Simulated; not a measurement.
The numbers below are computed, except where a source is named.
Coulomb parameter of the 5f shell of the americium ion Am+ in the model configuration [Rn] 5f5 7s1 7p2, as a second difference U = [E(n + 0.5) + E(n - 0.5) - 2 E(n)] / (0.5)^2 with all orbitals relaxed. "Bare": the charge of the atom changes with n. "Screened": the 7p shell takes up the change at fixed total charge, which measures U(5f,5f) + U(7p,7p) - 2 U(5f,7p). Level of theory: scalar-relativistic Kohn-Sham, PBE, spin-unpolarised, spherical densities, finite nucleus; Fermi nuclear charge, rms radius 5.9048 fm (a radial shooting solver on a logarithmic mesh with Libxc functionals).

| case | configuration | E - E(n) (eV) |
|---|---|---|
| start | [Rn] 5f5 7s1 7p2 | 0.000 |
| bare +0.5 | [Rn] 5f5.5 7s1 7p2 | -9.462 |
| bare -0.5 | [Rn] 5f4.5 7s1 7p2 | 12.715 |
| screened +0.5 | [Rn] 5f5.5 7s1 7p1.5 | -6.409 |
| screened -0.5 | [Rn] 5f4.5 7s1 7p2.5 | 7.871 |

U(bare) = 13.012 eV, U(screened by 7p) = 5.849 eV, against the Slater integral F0(5f,5f) = 20.628 eV with frozen orbitals.

Cost: 5 timed runs behind this took 0.13 to 0.15 s of wall time each (median 0.14 s), on one thread (processor not recorded).
